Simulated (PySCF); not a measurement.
One of the candidates below gave these computed data.

All candidates are C8H14.

| technique | computed result |
| --- | --- |
| Dipole | 0.46 D [PBE0/pcSseg-1] |
| Rotational structure | rotational constants A, B, C: 4.115, 1.340, 1.110 GHz [GFN2-xTB] |
| 13C NMR | chemical shifts (computed TMS as zero) by class: 155.1 (1 C), 118.2 (1 C), 49.7 (1 C), 37.4 (2 C), 30.2 (1 C), 30.0 (2 C) ppm [GIAO PBE0/pcSseg-1] |
| 1H NMR | chemical shifts (computed TMS as zero) by class: 5.96 (1 H), 5.33 (1 H), 5.13 (1 H), 1.82 (2 H), 1.73 (1 H), 1.72 (1 H), 1.72 (2 H), 1.27 (2 H), 1.13 (1 H), 1.03 (2 H) ppm [GIAO PBE0/pcSseg-1] |

Gas-phase values; electronic properties from PySCF, density fitting. Levels stand in brackets. One conformer (not necessarily the lowest) at the GFN2-xTB geometry, without solvent, vibrations or thermal averaging. Each NMR value is the plain mean over a class of atoms that symmetry, rotation or inversion makes alike.

Question: Which candidate is it?
A. `CC(C)C1CC=CC1`
B. `C=CC1CCCCC1`
C. `CCC=C1CC(C)C1`

Answer: B. It is `C=CC1CCCCC1`. Numbering: `[CH2:1]=[CH:2][CH:3]1[CH2:4][CH2:5][CH2:6][CH2:7][CH2:8]1`. Its formula, C8H14, gives 2 degrees of unsaturation: 1 ring and 1 π bond in the structure found. 8 carbons fall into 6 classes; from least to most shielded: alkene CH carbon [C2] (155.1 ppm), terminal =CH2 carbon [C1] (118.2 ppm), allylic carbon [C3] (49.7 ppm), ring CH2 carbon [C4/C8] (37.4 ppm, 2 C), ring CH2 carbon [C6] (30.2 ppm), ring CH2 carbon [C5/C7] (30.0 ppm, 2 C). Hydrogen classes from least to most shielded: 1 H on an alkene CH carbon, C2 (5.96 ppm), 1 H on a terminal =CH2 carbon, C1 (5.33 ppm), 1 H on a terminal =CH2 carbon, C1 (5.13 ppm), 2 H on 2 ring CH2 carbons, C5/C7 (1.82 ppm), 1 H on a ring CH2 carbon, C6 (1.73 ppm), 1 H on an allylic carbon, C3 (1.72 ppm), 2 H on 2 ring CH2 carbons, C4/C8 (1.72 ppm), 2 H on 2 ring CH2 carbons, C5/C7 (1.27 ppm), 1 H on a ring CH2 carbon, C6 (1.13 ppm), 2 H on 2 ring CH2 carbons, C4/C8 (1.03 ppm). The optimised geometry has point group Cs and is an asymmetric top.

The others, at the same levels:
- `CC(C)C1CC=CC1` fails: it has 5 carbon classes against 6; its computed 13C shifts are 138.1 (2 C), 50.0 (1 C), 43.1 (2 C), 39.9 (1 C), 24.5 (2 C) ppm, 1H shifts are 5.92 (2 H), 2.57 (2 H), 2.14 (2 H), 1.73 (1 H), 1.23 (1 H), 0.97 (6 H) ppm and rotational constant A is 3.909 GHz (against 4.115 GHz).
- `CCC=C1CC(C)C1` fails: it has 8 carbon classes against 6; its computed 13C shifts are 140.9 (1 C), 134.9 (1 C), 38.1 (1 C), 36.0 (1 C), 26.8 (1 C), 25.1 (1 C), 24.8 (1 C), 16.9 (1 C) ppm, 1H shifts are 5.55 (1 H), 2.97 (1 H), 2.95 (1 H), 2.29 (1 H), 2.22 (1 H), 2.19 (1 H), 1.99 (2 H), 1.14 (3 H), 0.98 (3 H) ppm and rotational constant A is 5.920 GHz (against 4.115 GHz).

Each candidate is one conformer, not necessarily the lowest. Dipoles, sizes and rotational constants follow the conformer. The torsions of the flexible species, by atom-mapped SMILES:
- `[CH3:1][CH2:2][CH:3]=[C:4]1[CH2:5][CH:6]([CH3:7])[CH2:8]1`: C1–C2–C3–C4 -119°

The conformers of `C=CC1CCCCC1` and `CC(C)C1CC=CC1` aren't listed.

Timing: 3 timed runs behind this (PBE0/pcSseg-1 NMR shielding; inputs of 22 atoms) needed 40 to 58 s of wall time each, on one thread of Arm Neoverse N1 (where recorded). Some hosts were shared with other jobs, which can slow a run.
